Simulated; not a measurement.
An input meant for the cluster SbTe2⁺ (charge 1, singlet; with a point charge).

```yaml
crystal:
  periodic: [false, false, false]
  atoms:
    - {symbol: Sb, position_ang: [-0.628270, 0.749061, -1.131316]}
    - {symbol: Te, position_ang: [1.326187, 0.638505, 0.674358]}
    - {symbol: Te, position_ang: [-0.697917, -1.387566, 0.456958]}
basis:
  gaussian: {orbitals: def2-TZVPP, fitting: {mean_field: def2-universal-jkfit}, point_charges: [{charge: 2.00, position_ang: [4.064, -0.108, -0.705]}]}
total_charge: 1
hamiltonian: {xc: {name: HF}}
correlation: {method: mp2, frozen_orbitals: {Sb: 9}}
output: {forces: true}
```

```sh
$ dft run in.yaml --threads 4 --pin off --events-out ev --progress --plain --max-ram 3916MiB
```

Shortened log:

```
Functional definition: HF
Error: "frozen_orbitals" has no count for Te
```

(1) What is wrong with this run?

Answers

(1) Frozen orbitals are typed for one element alone, and the program wants a count for each (the count typed has to fit that element's core, too). The input was rejected before any iteration.

Time and hardware: the calculation behind this (3 atoms in its input) lasted 0.05 s of wall time on 4 threads of Intel Xeon Platinum 8488C. The host was shared, and the program was a development build.
